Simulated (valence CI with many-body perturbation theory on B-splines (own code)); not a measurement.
**E1 line list for Hs²⁵⁺**

Method: relativistic CI+MBPT: five valence electrons over a frozen Dirac-Fock core [Xe] 4f14 5d10, radial functions for each j: 7 s, 7 p, 7 d, 7 f, 4 g, 2 h, with the one-electron correlation potential Σ1 (screened to all orders), the two-electron term Σ2, the three-electron term Σ3, Breit, model QED; selected single and double excitations, second order for the rest, scaled by the run's own slope (own B-spline code, finite nucleus).

No measured spectrum was set against this ion. As an estimate, terms of the open shell hold to a few per cent of their energy, and close levels can change places; configurations with another count of f electrons can be misplaced by thousands of cm⁻¹. Among the levels kept, up to 1100 cm⁻¹ of a level comes from second order outside the variational space, and about a tenth of that is noise between levels of different J, which matters for small intervals. The start configuration was taken from a lighter ion of the sequence.

Lines 101 to 150 of 528 in falling wavelength, among levels below 224880 cm⁻¹, chosen from the strongest by gf and those to the six lowest levels. Wavelengths and rates use the calculated energies, so an error of 2000 cm⁻¹ moves a line at 1786 Å by 3.6 % and its rate by three times that or more. Electric multipoles are in the length gauge, E1 and E2 with the static RPA response of the core. Weak lines are less certain than strong ones. Lines between different terms over intervals too small for the method are left out, as are lines whose strength nearly cancels. Where a level lies close to another of its J and parity, the split of strength between their lines is uncertain. The highest levels of a list are the least certain.

Levels are named by their leading jj configuration (3d3/2^4 stands for four electrons in 3d with j = 3/2), which in mixed levels can hold well under half, so a name can repeat and another be missing. Letters in brackets count levels of one name in rising energy.

| λ vac (Å) | Upper | Lower | A (s⁻¹) | S (a.u.) with core polarisation | S without |
| --- | --- | --- | --- | --- | --- |
| 1786 | (5f5/2^4 5f7/2) J=11/2 [b] | (5f5/2^2 5f7/2^2 6s) J=11/2 [b] | 8.54e+03 | 2.88e-04 | 4.12e-04 |
| 1775 | (5f5/2^5) J=5/2 | (5f5/2^4 6s) J=3/2 | 2.32e+04 | 3.84e-04 | 5.63e-04 |
| 1761 | (5f5/2^3 5f7/2 6s) J=13/2 [c] | (5f5/2^2 5f7/2 6s^2) J=11/2 [b] | 9.80e+03 | 3.70e-04 | 5.41e-04 |
| 1756 | (5f5/2^2 5f7/2^2 6s) J=5/2 [i] | (5f5/2 5f7/2^2 6s^2) J=5/2 [b] | 1.51e+04 | 2.42e-04 | 3.54e-04 |
| 1748 | (5f5/2^3 5f7/2^2) J=17/2 | (5f5/2^2 5f7/2^2 6s) J=19/2 [a] | 1.41e+04 | 6.71e-04 | 9.76e-04 |
| 1741 | (5f5/2 5f7/2^3 6s) J=15/2 [c] | (5f7/2^3 6s^2) J=15/2 | 9.11e+03 | 3.80e-04 | 5.70e-04 |
| 1731 | (5f5/2^2 5f7/2^2 6s) J=13/2 [e] | (5f5/2 5f7/2^2 6s^2) J=11/2 [a] | 1.81e+04 | 6.48e-04 | 9.56e-04 |
| 1725 | (5f5/2^3 5f7/2 6s) J=5/2 [a] | (5f5/2^3 6s^2) J=5/2 | 1.83e+03 | 2.78e-05 | 4.07e-05 |
| 1722 | (5f5/2^2 5f7/2^2 6s) J=11/2 [h] | (5f5/2 5f7/2^2 6s^2) J=9/2 [b] | 3.60e+04 | 1.09e-03 | 1.60e-03 |
| 1711 | (5f5/2^3 5f7/2 6s) J=11/2 [c] | (5f5/2^2 5f7/2 6s^2) J=9/2 [a] | 1.29e+04 | 3.82e-04 | 5.66e-04 |
| 1702 | (5f5/2^3 5f7/2 6s) J=7/2 [d] | (5f5/2^2 5f7/2 6s^2) J=7/2 [b] | 2.21e+04 | 4.31e-04 | 6.32e-04 |
| 1700 | (5f5/2^3 5f7/2^2) J=13/2 | (5f5/2^2 5f7/2^2 6s) J=13/2 [b] | 6.27e+03 | 2.13e-04 | 3.07e-04 |
| 1692 | (5f5/2^4 5f7/2) J=11/2 [b] | (5f5/2^2 5f7/2^2 6s) J=11/2 [a] | 8.59e+03 | 2.46e-04 | 3.56e-04 |
| 1685 | (5f5/2 5f7/2^3 6s) J=9/2 [d] | (5f5/2 5f7/2^2 6s^2) J=7/2 [c] | 1.75e+04 | 4.12e-04 | 6.12e-04 |
| 1683 | (5f5/2^3 5f7/2^2) J=7/2 [b] | (5f5/2^2 5f7/2^2 6s) J=7/2 [b] | 2.26e+04 | 4.25e-04 | 6.21e-04 |
| 1660 | (5f5/2^3 5f7/2 6s) J=9/2 [e] | (5f5/2^2 5f7/2 6s^2) J=7/2 [b] | 2.10e+04 | 4.73e-04 | 6.98e-04 |
| 1654 | (5f5/2^2 5f7/2^2 6s) J=9/2 [h] | (5f5/2 5f7/2^2 6s^2) J=9/2 [b] | 3.03e+04 | 6.77e-04 | 9.92e-04 |
| 1652 | (5f5/2^2 5f7/2^2 6s) J=15/2 [f] | (5f5/2 5f7/2^2 6s^2) J=17/2 | 4.89e+04 | 1.74e-03 | 2.54e-03 |
| 1636 | (5f5/2 5f7/2^3 6s) J=9/2 [c] | (5f5/2 5f7/2^2 6s^2) J=9/2 [c] | 1.06e+04 | 2.29e-04 | 3.37e-04 |
| 1624 | (5f5/2^4 5f7/2) J=15/2 | (5f5/2^3 5f7/2 6s) J=13/2 [b] | 2.05e+04 | 6.93e-04 | 1.02e-03 |
| 1623 | (5f5/2^4 5f7/2) J=3/2 [b] | (5f5/2^3 5f7/2 6s) J=5/2 [e] | 5.88e+04 | 4.96e-04 | 7.18e-04 |
| 1606 | (5f5/2^4 5f7/2) J=5/2 [b] | (5f5/2^3 5f7/2 6s) J=3/2 [d] | 2.32e+04 | 2.84e-04 | 4.10e-04 |
| 1601 | (5f5/2^2 5f7/2^2 6s) J=7/2 [a] | (5f5/2^2 5f7/2 6s^2) J=5/2 [b] | 1.32e+04 | 2.13e-04 | 3.09e-04 |
| 1588 | (5f5/2^3 5f7/2 6s) J=7/2 [e] | (5f5/2^2 5f7/2 6s^2) J=7/2 [b] | 1.60e+04 | 2.54e-04 | 3.74e-04 |
| 1584 | (5f5/2^2 5f7/2^2 6s) J=5/2 [a] | (5f5/2^2 5f7/2 6s^2) J=3/2 [b] | 1.98e+04 | 2.32e-04 | 3.40e-04 |
| 1582 | (5f5/2^2 5f7/2^2 6s) J=3/2 [a] | (5f5/2^2 5f7/2 6s^2) J=3/2 [b] | 2.68e+04 | 2.10e-04 | 3.07e-04 |
| 1580 | (5f5/2^3 5f7/2^2) J=9/2 [c] | (5f5/2^3 5f7/2 6s) J=9/2 [f] | 1.39e+04 | 2.70e-04 | 3.89e-04 |
| 1579 | (5f5/2^2 5f7/2^2 6s) J=5/2 [a] | (5f5/2^2 5f7/2 6s^2) J=5/2 [b] | 4.85e+04 | 5.65e-04 | 8.32e-04 |
| 1576 | (5f5/2^4 5f7/2) J=9/2 [b] | (5f5/2^3 5f7/2 6s) J=9/2 [d] | 1.25e+04 | 2.42e-04 | 3.53e-04 |
| 1572 | (5f5/2^2 5f7/2^2 6s) J=11/2 [g] | (5f5/2 5f7/2^2 6s^2) J=11/2 [a] | 9.15e+03 | 2.10e-04 | 3.11e-04 |
| 1563 | (5f5/2 5f7/2^3 6s) J=13/2 [b] | (5f5/2 5f7/2^2 6s^2) J=13/2 [b] | 1.37e+04 | 3.61e-04 | 5.30e-04 |
| 1555 | (5f5/2 5f7/2^3 6s) J=15/2 [b] | (5f5/2 5f7/2^2 6s^2) J=17/2 | 9.32e+03 | 2.77e-04 | 4.06e-04 |
| 1553 | (5f5/2^2 5f7/2^2 6s) J=9/2 [i] | (5f5/2 5f7/2^2 6s^2) J=9/2 [b] | 3.12e+04 | 5.77e-04 | 8.35e-04 |
| 1551 | (5f5/2^2 5f7/2^2 6s) J=17/2 [a] | (5f5/2^2 5f7/2 6s^2) J=15/2 | 6.91e+03 | 2.29e-04 | 3.37e-04 |
| 1548 | (5f5/2^4 5f7/2) J=9/2 [b] | (5f5/2^3 5f7/2 6s) J=9/2 [c] | 3.96e+04 | 7.25e-04 | 1.05e-03 |
| 1547 | (5f5/2^3 5f7/2 6s) J=5/2 [b] | (5f5/2^3 6s^2) J=5/2 | 2.42e+03 | 2.65e-05 | 3.84e-05 |
| 1535 | (5f5/2^4 5f7/2) J=13/2 | (5f5/2^3 5f7/2 6s) J=15/2 [b] | 1.46e+04 | 3.66e-04 | 5.25e-04 |
| 1515 | (5f5/2^2 5f7/2^2 6s) J=13/2 [g] | (5f5/2 5f7/2^2 6s^2) J=13/2 [b] | 7.91e+03 | 1.90e-04 | 2.73e-04 |
| 1513 | (5f5/2^3 5f7/2 6s) J=13/2 [b] | (5f5/2^2 5f7/2 6s^2) J=11/2 [a] | 1.15e+03 | 2.75e-05 | 3.98e-05 |
| 1505 | (5f5/2^2 5f7/2^2 6s) J=7/2 [f] | (5f5/2 5f7/2^2 6s^2) J=7/2 [a] | 3.03e+04 | 4.08e-04 | 6.00e-04 |
| 1504 | (5f5/2^3 5f7/2^2) J=7/2 [a] | (5f5/2^2 5f7/2^2 6s) J=9/2 [a] | 2.03e+04 | 2.72e-04 | 3.92e-04 |
| 1501 | (5f5/2^2 5f7/2^2 6s) J=3/2 [g] | (5f5/2 5f7/2^2 6s^2) J=3/2 [b] | 5.80e+04 | 3.87e-04 | 5.69e-04 |
| 1496 | (5f5/2^3 5f7/2^2) J=11/2 | (5f5/2^2 5f7/2^2 6s) J=11/2 [b] | 1.13e+04 | 2.24e-04 | 3.22e-04 |
| 1494 | (5f5/2^3 5f7/2^2) J=5/2 [b] | (5f5/2^2 5f7/2^2 6s) J=5/2 [b] | 4.05e+04 | 4.00e-04 | 5.81e-04 |
| 1489 | (5f5/2^3 5f7/2 6s) J=9/2 [f] | (5f5/2^2 5f7/2 6s^2) J=9/2 [b] | 1.43e+04 | 2.33e-04 | 3.44e-04 |
| 1488 | (5f5/2^3 5f7/2^2) J=9/2 [a] | (5f5/2^3 5f7/2 6s) J=7/2 [d] | 1.51e+04 | 2.45e-04 | 3.61e-04 |
| 1484 | (5f5/2 5f7/2^3 6s) J=9/2 [d] | (5f5/2 5f7/2^2 6s^2) J=9/2 [c] | 8.04e+04 | 1.30e-03 | 1.90e-03 |
| 1478 | (5f5/2 5f7/2^3 6s) J=13/2 [b] | (5f5/2 5f7/2^2 6s^2) J=11/2 [b] | 4.03e+04 | 8.99e-04 | 1.31e-03 |
| 1476 | (5f5/2^4 5f7/2) J=13/2 | (5f5/2^3 5f7/2 6s) J=13/2 [b] | 2.44e+04 | 5.42e-04 | 7.85e-04 |
| 1476 | (5f5/2^4 5f7/2) J=9/2 [a] | (5f5/2^3 5f7/2 6s) J=9/2 [b] | 1.17e+04 | 1.86e-04 | 2.70e-04 |

The run behind this took 29 min on one thread of Intel Xeon at 2.3 GHz. The host was shared, so the time is rough.
